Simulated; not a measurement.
The numbers below are computed, except where a source is named.
Rn XXXVI, 51 electrons, occupied as [Kr] 4d10 4f5.

Level of theory: scalar-relativistic Kohn-Sham, PBE, spin-unpolarised, spherical densities, point nucleus (a radial shooting solver on a logarithmic mesh with Libxc functionals).

Energy parts (eV):
total: -622929.08
kinetic: 717499.58
electron-nucleus: -1495230.00
Hartree: 164767.64
exchange-correlation: -9966.30

Orbitals (lengths in bohr, moments of r in powers of bohr):
orbital	occ.	eigenvalue (eV)	<r^2>	<1/r>
1s	2	-99971.74	0.0003147	109.5
2s	2	-19280.74	0.004746	25.75
2p	6	-16542.05	0.004119	22.18
3s	2	-5709.787	0.03023	9.562
3p	6	-4934.210	0.03164	8.544
3d	10	-4198.429	0.02618	7.981
4s	2	-2253.846	0.1318	4.336
4p	6	-1985.404	0.1472	3.923
4d	10	-1700.090	0.1530	3.618
4f	5	-1406.935	0.1374	3.353

The highest occupied level is 4f at -1406.9 eV. Summed over all electrons, <r^2> = 3.911 bohr^2, which gives a Langevin (diamagnetic) susceptibility term of -3.1 x 10^-6 cm^3/mol. The density falls to 0.001 e/bohr^3 at r = 1.07 bohr. For comparison, the ionisation energy in NIST's Atomic Spectra Database is 1460 eV (theoretical). In exact Kohn-Sham theory the highest level is minus the ionisation energy, but local and semilocal functionals leave it too shallow, through self-interaction and a potential that decays too fast; potentials with the right tail come closer.

Beside tabulated values, note that spin-unpolarised runs miss the spin-polarisation part of the exchange energy of open shells, and scalar-relativistic runs lack spin-orbit coupling.

Time and hardware: the run behind this took 0.16 s of wall time on one thread (processor not recorded).
